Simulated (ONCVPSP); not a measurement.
# caesium (Cs): ONCV pseudisation with revPBE, scalar-relativistic reference atom.

* Element: Cs
* Generator: ONCVPSP 4.0.1
* Type: optimised norm-conserving Vanderbilt (ONCV)
* Functional: revPBE
* Relativity: scalar-relativistic
* Frozen core: [Kr] 4d10
* Valence charge: 9
* Reference configuration: 5s2 5p6 6s0.75 6p0.25
* Partial waves: 5s+6s: rc 3.35 bohr, ncon 4, nbas 7, qcut 3.5 1/bohr, 2 projectors; 5p+6p: rc 3.00 bohr, ncon 4, nbas 8, qcut 3.6 1/bohr, 2 projectors; d scattering state at 0.02 Ha: rc 2.95 bohr, ncon 3, nbas 7, qcut 2.8 1/bohr, local
* Local potential: the d channel
* Core correction: Teter function, fcfact 3.75, rcfact 1.15

In the d channel the program set the typed energies aside and used 0.050 Ha.

All-electron outer shells of the reference configuration (revPBE, scalar-relativistic, ld1.x):

```tsv
shell	level (eV)	outermost node (bohr)	outermost maximum (bohr)
4d	-74.59	0.33	0.72
5s	-27.06	0.82	1.54
5p	-13.85	0.89	1.79
6s	-2.19	2.11	4.86
6p	-0.89	2.60	6.81
```

Problem. Estimate the cutoffs (Ha) at which the residual kinetic energy of the hardest occupied pseudo-wave falls to 1 and 0.1 mHa per electron.

Solution. 3.8 Ha and 4.7 Ha.

Problem. What does a ghost test show?

Solution. No bound ghost flagged; no localised positive-energy state flagged.

Problem. Which valence shell sets the plane-wave cutoff?

Solution. 5p: 4 Ha for 1 mHa per electron, against 3 Ha for 6p.

Problem. Tests: 5s2 5p6 6s1 6p0; 5s2 5p6 6s0 6p0; 5s2 5p6 6s0.5 6p0; 5s2 5p6 6s0 6p1. Which has the largest error in its energy relative to the reference configuration, and how large is it?

Solution. 5s2 5p6 6s0 6p0, with -0.3 meV (all-electron minus pseudo) on +3.48 eV.

Run time: the ONCVPSP run behind this needed 3.8 s (wall time) on one thread (processor not recorded). Launch command: `oncvpsp.x < Cs.dat > Cs.out`.
